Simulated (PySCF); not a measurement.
In(H)2(OEt) (C₂H₇InO), SMILES CC[O][InH2].

The structure is a stationary point at B3LYP-D3(BJ)/def2-SVP. The structure was generated by enumeration; whether it is a known compound was not checked. The def2 effective core potentials stand for the cores of In; spin–orbit coupling is left out. One conformer was computed; it need not be the lowest.

Two levels are set side by side: TDA-PBE/def2-SVPD (PySCF) and TDA-ωB97X/def2-SVPD (PySCF). Vertical, same geometry. The lowest singlet is HOMO−1→LUMO 100 % with PBE and HOMO−1→LUMO 94 % with the other functional; states are paired by order. Differences are taken from unrounded values.

```
quantity                               TDA-ωB97X  TDA-PBE  TDA-PBE minus TDA-ωB97X
-------------------------------------  ---------  -------  -----------------------
lowest singlet excitation (eV)              5.05     3.89                    -1.16
lowest triplet excitation (TDA) (eV)        4.81     3.36                    -1.45
first bright state (f over 0.05) (eV)       6.71     4.18                    -2.53
its oscillator strength                     0.18     0.06                    -0.12
```

A lower first singlet is the usual sign of a functional without exact exchange. Differences between two approximate levels are no errors against the true value.

Rough cost on one machine, each run with all the roots and properties that it gave: TDA-ωB97X against TDA-PBE about 3 times.
